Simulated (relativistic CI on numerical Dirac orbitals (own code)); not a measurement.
Computed by Dirac-Coulomb-Breit CI, orbitals from a KLI potential per configuration, model QED, unscaled Slater integrals (own radial code, finite nucleus).

The strongest absorption lines from the ground level of an ion, among the configurations computed and to levels below about 768 eV (vacuum wavelength in nm, gf): 2.0298 (2.7), 2.0376 (1), 2.0379 (4), 2.0451 (2.8), 2.0712 (2.9), 2.0752 (3.7), 2.4068 (0.43), 2.8333 (0.44).

(1) Which ion is it?
A. No⁶¹⁺
B. Fl⁷³⁺
C. Fl⁷¹⁺
D. Fl⁷⁵⁺

Answers

(1) B. Fl⁷³⁺ has 41 electrons and the ground level 4s2 4p6 4d5 2D_5/2; the strongest line goes to 4s2 4p6 4d4 4f 2D°_5/2. The pattern of lines fixes the number of electrons, and along that sequence the line energies rise steadily with the charge (about as its square where n changes within one kind of shell, about linearly where n is kept but much faster in heavy ions where fine structure, which grows about as Z⁴, sets the gap, and irregularly where shells cross), which fixes Z. Configurations outside the model, such as inner-shell arrays, can give stronger lines. At this charge energies of transitions that change n are usually good to better than 1 %, and those within a shell (Δn = 0) to a few per cent.

LS names give the leading component of a level, which can be under half, so a name can repeat, a term be missing and a line seem to break the LS rules.

Run time: the calculation behind this took 2 s on one thread of Arm Neoverse N1. The host was shared with other jobs.
